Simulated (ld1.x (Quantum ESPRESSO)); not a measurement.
Building the RRKJ potential for polonium (LDA (PZ), fully relativistic).

| Item | Value |
| --- | --- |
| Element | polonium (Po) |
| Generator | ld1.x (Quantum ESPRESSO) 7.5 |
| Type | norm-conserving RRKJ (Kleinman–Bylander form) |
| Functional | LDA (PZ) |
| Relativity | fully relativistic |
| Frozen core | [Kr] 4d10 4f14 |
| Valence charge | 24 |
| Reference configuration | 5s2 5p6 5d10 6s2 6p3.5 (charge +0.5) |
| Partial waves | 5s (bound): rc 0.85 bohr; 5d (bound): rc 1.70 bohr; 5p (bound): rc 1.60 bohr |
| Local potential | the p channel |
| Core correction | none |

Open shells are filled in proportion to 2j + 1 (rel_dist='average').

Occupied shells without a wave of their own: 6p, 6s. They enter only through the test configuration that unscreens the potential.

Problem. Does the generator finish with these settings?

Solution. No. ld1.x (Quantum ESPRESSO) 7.5 stopped with "compute_chi: n is too large": the Bessel-function wave could not be built (negative determinant in compute_phi), and the routine for χ then failed on it.

Run time: the run behind this lasted 0.69 s of wall time on one thread (processor not recorded).
